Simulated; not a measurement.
All-electron atom: the curium ion Cm+ in [Rn] 5f7 7s2.

All-electron calculation, scalar-relativistic Kohn-Sham, BLYP, spin-unpolarised, spherical densities, point nucleus. Program: a radial shooting solver on a logarithmic mesh with Libxc functionals.

Energy parts (eV):
| part | energy |
|---|---|
| total | -849724.88 |
| kinetic | 1020937.59 |
| electron-nucleus | -2169804.75 |
| Hartree | 313049.13 |
| exchange-correlation | -13906.85 |

Orbitals (lengths in bohr, moments of r in powers of bohr; <r^-3> diverges for s and p1/2):
orbital	occ.	eigenvalue (eV)	<r^-3>
1s	2	-129004.0	-
2s	2	-24529.93	-
2p	6	-20034.52	57130
3s	2	-6286.080	-
3p	6	-5052.114	14090
3d	10	-4057.917	1502
4s	2	-1649.666	-
4p	6	-1247.728	3791
4d	10	-869.6942	371.4
4f	14	-477.8021	84.53
5s	2	-381.9177	-
5p	6	-254.9812	943.7
5d	10	-128.5312	76.77
6s	2	-63.6843	-
6p	6	-33.4424	149.9
5f	7	-14.3092	8.575
7s	2	-10.4509	-

The highest occupied level is 7s at -10.451 eV. For comparison, the ionisation energy in NIST's Atomic Spectra Database is 12.4 eV (semi-empirical). In exact Kohn-Sham theory the highest level is minus the ionisation energy, but local and semilocal functionals leave it too shallow, through self-interaction and a potential that decays too fast; potentials with the right tail come closer. The density falls to 0.001 e/bohr^3 at r = 4.80 bohr. Summed over all electrons, <r^2> = 78.51 bohr^2, which gives a Langevin (diamagnetic) susceptibility term of -62.2 x 10^-6 cm^3/mol.

Beside tabulated values, note that spin-unpolarised runs miss the spin-polarisation part of the exchange energy of open shells, and scalar-relativistic runs lack spin-orbit coupling.

The run behind this took 0.22 s on one thread (processor not recorded).
